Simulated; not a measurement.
A set of 12 reactions (silylene loss), with CCSD(T)/CBS values in kJ/mol:

```csv
reaction,ΔE
`C=[N][Al]([SiH3])[SiH3]` → `C=[N][AlH][SiH3]` + `[SiH2]`,248.1
`N[Si]([SiH3])(Cl)O[SiH3]` → `N[SiH](Cl)O[SiH3]` + `[SiH2]`,229.0
`[SiH3][O][Al]([O][SiH3])[O][SiH3]` → `[OH][Al]([O][SiH3])[O][SiH3]` + `[SiH2]`,343.6
`OC[SiH2]O[SiH3]` → `OC[SiH2]O` + `[SiH2]`,345.5
`[NH2][SnH]([F])[O][SiH3]` → `[NH2][SnH]([OH])[F]` + `[SiH2]`,339.2
`O[SiH](O)[SiH3]` → `O[SiH2]O` + `[SiH2]`,225.1
`[SiH3][GeH2][SiH3]` → `[SiH3][GeH3]` + `[SiH2]`,259.4
`[SiH3]BOC[SiH3]` → `BOC[SiH3]` + `[SiH2]`,210.8
`BN(C=C)[SiH2][SiH3]` → `BN([SiH3])C=C` + `[SiH2]`,234.2
`[SiH3][O][Ge][O][SiH3]` → `[OH][Ge][O][SiH3]` + `[SiH2]`,334.0
`F[Si](F)(F)[AlH2]` → `[F][AlH2]` + `F[Si]F`,101.5
`FCOB[SiH3]` → `BOCF` + `[SiH2]`,210.2
```

Computed with an electronic-structure code on PBE0-D4/def2-TZVP structures; ΔE is electronic, products minus reactants. CBS: MP2 limit from def2 TZ/QZ plus the TZ coupled-cluster correction, frozen cores. This one scheme is used for every species. DFT in def2-TZVPP. B3LYP here is the variant with VWN-RPA as its local correlation; programs differ in this. Elements past krypton have def2 core potentials. For Ge, Sn outer-core shells are correlated without core-valence functions, which leaves a few kJ/mol of doubt a bond. Scalar relativity is left out up to krypton. One conformer a species, not always the lowest.

(1) Give the mean, mean absolute and largest difference (level minus CCSD(T)/CBS, kJ/mol) for: PBE-D4, PBE0-D4, B3LYP-D4, ωB97X-V, ωB97M-V, B2PLYP, PBE, r2SCAN, PBE0, B3LYP, MP2/def2-TZVPP, CCSD(T)/def2-TZVPP, MP2/def2-QZVPP, SCS-MP2/def2-QZVPP. (Best estimate.)

The largest T1 diagnostic in the set is 0.016, for `C=[N][Al]([SiH3])[SiH3]` (customary mark 0.02).

CCSD(T)/CBS is a level of theory with its own doubt, and the functionals carry their triple-zeta basis error, so these figures describe this set and don't rank the functionals.

Results:

(1) The calculation gave: 
| level | mean | mean absolute | largest |
| --- | --- | --- | --- |
| PBE-D4 | 4.7 | 13.4 | 18.3 |
| PBE0-D4 | 13.4 | 13.4 | 21.7 |
| B3LYP-D4 | -3.3 | 3.4 | -8.7 |
| ωB97X-V | 9.9 | 9.9 | 13.4 |
| ωB97M-V | -7.9 | 7.9 | -15.8 |
| B2PLYP | -6.3 | 6.3 | -11.9 |
| PBE | -3.8 | 11.8 | -24.1 |
| r2SCAN | 18.4 | 18.4 | 23.5 |
| PBE0 | 5.7 | 9.8 | 14.7 |
| B3LYP | -17.0 | 17.0 | -20.0 |
| MP2/def2-TZVPP | 9.3 | 9.4 | 15.4 |
| CCSD(T)/def2-TZVPP | -6.2 | 6.2 | -7.9 |
| MP2/def2-QZVPP | 13.1 | 13.1 | 19.9 |
| SCS-MP2/def2-QZVPP | 2.8 | 5.1 | 12.4 |

Wall times of runs on species here (3 to 16 atoms): PBE-D4/def2-TZVPP single point (26 runs), 0.3 to 13 s each on 2 to 8 threads, plus one NVIDIA H100 GPU for 6 of the runs; CCSD(T)/def2-QZVPP single point (4 runs), 2.1 to 33 s each on 2 to 4 threads, plus one NVIDIA H100 GPU for one of the runs; MP2/def2-QZVPP single point (22 runs), 3.8 to 46 s each on 2 to 8 threads, plus one NVIDIA H100 GPU for 7 of the runs; PBE0-D4/def2-TZVP vibrational analysis (22 runs), 0.9 s to 4.7 min each on 2 to 8 threads, plus one NVIDIA H100 GPU for 6 of the runs. They ran on various AMD EPYC, Arm Neoverse and Intel Xeon processors (where recorded). Some hosts and some GPUs were shared with other jobs. The program was a development build.
